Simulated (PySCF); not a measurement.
15N chemical shifts

PySCF 2.14.0 with density-fitted response routines calculation with shielding tensors at PBE0/pcSseg-1 (GIAO) and geometry: GFN2-xTB; non-relativistic Hamiltonian, one computed conformer, isolated molecule, equivalent nuclei averaged.

Shieldings were converted by a linear fit to measured shifts: 15N (scatter 6.3 ppm rms vs CH3NO2, solution or neat liquid). Occasional misses reach two or three times the rms, and more in compound classes unlike the fitted ones.

Task: Give the 15N shifts of `CC(C)n1nncc1[SiH3]`, `Cc1cnnn1[SiH](C)C`, `CS(=O)(=O)NS(=O)(=O)C(F)F`, `CCCn1ncc([SiH3])n1`, `CSc1cnc(C=O)nn1`, `CCn1nnc([SiH3])c1C`.

Result: 
```json
{"compound": "[CH3:1][CH:2]([CH3:3])[n:4]1[n:5][n:6][cH:7][c:8]1[SiH3:9]", "environment": "N5: pyridine-type nitrogen of an azole", "δ (ppm)": "-18.6"}
{"compound": "[CH3:1][CH:2]([CH3:3])[n:4]1[n:5][n:6][cH:7][c:8]1[SiH3:9]", "environment": "N6: pyridine-type nitrogen of an azole", "δ (ppm)": "-36.1"}
{"compound": "[CH3:1][CH:2]([CH3:3])[n:4]1[n:5][n:6][cH:7][c:8]1[SiH3:9]", "environment": "N4: pyrrole-type ring nitrogen", "δ (ppm)": "-126.5"}
{"compound": "[CH3:1][c:2]1[cH:3][n:4][n:5][n:6]1[SiH:7]([CH3:8])[CH3:9]", "environment": "N5: pyridine-type nitrogen of an azole", "δ (ppm)": "-17.2"}
{"compound": "[CH3:1][c:2]1[cH:3][n:4][n:5][n:6]1[SiH:7]([CH3:8])[CH3:9]", "environment": "N4: pyridine-type nitrogen of an azole", "δ (ppm)": "-25.9"}
{"compound": "[CH3:1][c:2]1[cH:3][n:4][n:5][n:6]1[SiH:7]([CH3:8])[CH3:9]", "environment": "N6: pyrrole-type ring nitrogen", "δ (ppm)": "-146.4"}
{"compound": "CS(=O)(=O)NS(=O)(=O)C(F)F", "environment": "sulfonamide nitrogen", "δ (ppm)": "-233.2"}
{"compound": "[CH3:1][CH2:2][CH2:3][n:4]1[n:5][cH:6][c:7]([SiH3:8])[n:9]1", "environment": "N9: pyridine-type nitrogen of an azole", "δ (ppm)": "-41.5"}
{"compound": "[CH3:1][CH2:2][CH2:3][n:4]1[n:5][cH:6][c:7]([SiH3:8])[n:9]1", "environment": "N5: pyridine-type nitrogen of an azole", "δ (ppm)": "-64.8"}
{"compound": "[CH3:1][CH2:2][CH2:3][n:4]1[n:5][cH:6][c:7]([SiH3:8])[n:9]1", "environment": "N4: pyrrole-type ring nitrogen", "δ (ppm)": "-125.5"}
{"compound": "[CH3:1][S:2][c:3]1[cH:4][n:5][c:6]([CH:7]=[O:8])[n:9][n:10]1", "environment": "N9: pyridine-type ring nitrogen", "δ (ppm)": "29.8"}
{"compound": "[CH3:1][S:2][c:3]1[cH:4][n:5][c:6]([CH:7]=[O:8])[n:9][n:10]1", "environment": "N10: pyridine-type ring nitrogen", "δ (ppm)": "24.9"}
{"compound": "[CH3:1][S:2][c:3]1[cH:4][n:5][c:6]([CH:7]=[O:8])[n:9][n:10]1", "environment": "N5: pyridine-type ring nitrogen", "δ (ppm)": "-83.1"}
{"compound": "[CH3:1][CH2:2][n:3]1[n:4][n:5][c:6]([SiH3:7])[c:8]1[CH3:9]", "environment": "N4: pyridine-type nitrogen of an azole", "δ (ppm)": "-19.7"}
{"compound": "[CH3:1][CH2:2][n:3]1[n:4][n:5][c:6]([SiH3:7])[c:8]1[CH3:9]", "environment": "N5: pyridine-type nitrogen of an azole", "δ (ppm)": "-24.4"}
{"compound": "[CH3:1][CH2:2][n:3]1[n:4][n:5][c:6]([SiH3:7])[c:8]1[CH3:9]", "environment": "N3: pyrrole-type ring nitrogen", "δ (ppm)": "-140.3"}
```

Timing: 6 timed runs behind this (PBE0/pcSseg-1 NMR shielding; inputs of 15 to 20 atoms) needed 43 s to 2.5 min of wall time each (median 70 s), on one thread of Arm Neoverse N1 or Arm Neoverse V1 (where recorded). Some hosts were shared with other jobs, which can slow a run.
